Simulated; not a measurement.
All-electron atom: the uranium ion U48+ in [Kr] 4d8.

Calculated with a radial shooting solver on a logarithmic mesh with Libxc functionals: scalar-relativistic Kohn-Sham, r2SCAN, spin-polarised, spherical densities, finite nucleus; open shells are filled with parallel spins first (spin-orbit coupling, left out, can overturn this in heavy ions); meta-GGA in the generalised Kohn-Sham scheme; Fermi nuclear charge, rms radius 5.8571 fm.

Energy parts (eV):
part                       energy
total                  -718337.14
kinetic                 850879.56
electron-nucleus      -1712752.02
Hartree                 153790.29
exchange-correlation    -10254.97

Orbitals (lengths in bohr, moments of r in powers of bohr):
| orbital | occ. | eigenvalue (eV) | <r^2> | <1/r> |
|---|---|---|---|---|
| 1s up | 1 | -118358.4 | 0.0002620 | 122.6 |
| 1s down | 1 | -118358.4 | 0.0002620 | 122.6 |
| 2s up | 1 | -24046.65 | 0.003911 | 28.92 |
| 2s down | 1 | -24042.41 | 0.003911 | 28.92 |
| 2p up | 3 | -20377.78 | 0.003496 | 24.15 |
| 2p down | 3 | -20374.22 | 0.003495 | 24.16 |
| 3s up | 1 | -7766.603 | 0.02462 | 10.77 |
| 3s down | 1 | -7765.706 | 0.02462 | 10.76 |
| 3p up | 3 | -6738.833 | 0.02623 | 9.430 |
| 3p down | 3 | -6737.607 | 0.02622 | 9.430 |
| 3d up | 5 | -5860.575 | 0.02173 | 8.731 |
| 3d down | 5 | -5857.633 | 0.02172 | 8.730 |
| 4s up | 1 | -3439.505 | 0.1011 | 5.047 |
| 4s down | 1 | -3430.958 | 0.1012 | 5.044 |
| 4p up | 3 | -3070.006 | 0.1124 | 4.542 |
| 4p down | 3 | -3061.687 | 0.1125 | 4.538 |
| 4d up | 5 | -2720.200 | 0.1133 | 4.213 |
| 4d down | 3 | -2711.718 | 0.1135 | 4.211 |

The highest occupied level is 4d down at -2711.7 eV. Summed over all electrons, <r^2> = 2.237 bohr^2, which gives a Langevin (diamagnetic) susceptibility term of -1.77 x 10^-6 cm^3/mol. The electron density at the nucleus is 6.76e+06 e/bohr^3 (large components only).

Cost: the calculation behind this took 0.16 s on one thread (processor not recorded).
